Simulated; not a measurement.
The numbers below are computed, except where a source is named.
Kinetic energies: the exact non-interacting value of the Kohn-Sham orbitals and orbital-free approximations, as 100 (|E| - |E exact|)/|E exact|, negative where the magnitude is too small. Species: Cf30+ [Xe] 4f14; Ar15+ [He] 2s1; P4+ [Ne] 3s1; Bh [Rn] 5f14 6d5 7s2. Level of theory: non-relativistic Kohn-Sham, PBE, spin-polarised, spherical densities, point nucleus (a radial shooting solver on a logarithmic mesh with Libxc functionals). Every spin shell is full or empty, so the densities are truly spherical. Functionals are evaluated on that one density, not self-consistently.

exact (hartree): Cf30+ 29439.4; Ar15+ 346.272; P4+ 336.633; Bh 36733.1
Thomas-Fermi: Cf30+ -4.36; Ar15+ -9.94; P4+ -7.40; Bh -4.19
von Weizsacker: Cf30+ -66.41; Ar15+ -7.15; P4+ -37.10; Bh -67.91
TF + vW: Cf30+ +29.22; Ar15+ +82.90; P4+ +55.51; Bh +27.90
TF + vW/9: Cf30+ -0.63; Ar15+ +0.37; P4+ -0.41; Bh -0.62
TF + vW/5: Cf30+ +2.35; Ar15+ +8.63; P4+ +5.18; Bh +2.23
LC94: Cf30+ +0.05; Ar15+ +0.18; P4+ +0.24; Bh +0.04
revAPBEK: Cf30+ +0.19; Ar15+ +0.94; P4+ +0.75; Bh +0.17
Perdew 92: Cf30+ -0.63; Ar15+ +0.39; P4+ -0.39; Bh -0.62
Thakkar: Cf30+ -0.80; Ar15+ +0.36; P4+ +0.06; Bh -0.85
Pearson: Cf30+ -0.77; Ar15+ -4.06; P4+ -1.60; Bh -0.75
LKT: Cf30+ +15.05; Ar15+ +54.70; P4+ +32.19; Bh +14.28
PG1: Cf30+ +11.72; Ar15+ +47.50; P4+ +26.24; Bh +11.10
DePristo-Kress: Cf30+ -0.18; Ar15+ -0.15; P4+ +0.17; Bh -0.19
Ernzerhof: Cf30+ -0.43; Ar15+ +3.18; P4+ +0.34; Bh -0.44

Timing: 4 timed runs behind this took 0.12 to 0.52 s of wall time each, on one thread (processor not recorded).
